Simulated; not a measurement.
Correlation energies from several functionals, in hartree. Species: Li [He] 2s1; Bi [Hg] 6p3; Og [Rn] 5f14 6d10 7s2 7p6; Cd36+ [Ne] 3s2; As [Ar] 3d10 4s2 4p3. Calculated with a radial shooting solver on a logarithmic mesh with Libxc functionals: non-relativistic Kohn-Sham, exchange-only LDA, spin-polarised, spherical densities, point nucleus. Every spin shell is full or empty, so the densities are truly spherical. Functionals are evaluated on that one density, not self-consistently.

| functional | Li | Bi | Og | Cd36+ | As |
|---|---|---|---|---|---|
| PW92 | -0.14961 | -8.6243 | -12.883 | -1.4736 | -2.9243 |
| VWN5 | -0.15028 | -8.6596 | -12.931 | -1.4787 | -2.9384 |
| PZ | -0.14898 | -8.6306 | -12.904 | -1.4778 | -2.9187 |
| Wigner | -0.10394 | -4.4144 | -6.4039 | -0.66542 | -1.6696 |
| Chachiyo | -0.14646 | -8.5299 | -12.758 | -1.4632 | -2.8794 |
| PBE | -0.050541 | -5.0872 | -7.8537 | -0.50316 | -1.5549 |
| PBEsol | -0.063937 | -5.6936 | -8.7195 | -0.60839 | -1.7819 |
| LYP | -0.053426 | -4.4749 | -6.5797 | -0.60517 | -1.5555 |
| P86 | -0.051983 | -5.7179 | -8.7804 | -0.81478 | -1.7695 |
| AM05 | -0.13059 | -8.1329 | -12.232 | -1.3319 | -2.6992 |
| OP (B88) | -0.061564 | -4.3836 | -6.4961 | -0.59696 | -1.4948 |
| revTPSS | -0.051793 | -5.1261 | -7.9026 | -0.51527 | -1.5824 |
| SCAN | -0.045711 | -5.1217 | -7.9073 | -0.52454 | -1.5683 |
| B95 | -0.053408 | -6.3057 | -9.8514 | -0.80812 | -1.8563 |

Timing: 5 timed runs behind this needed 0.06 to 0.33 s of wall time each (median 0.16 s), on one thread (processor not recorded).
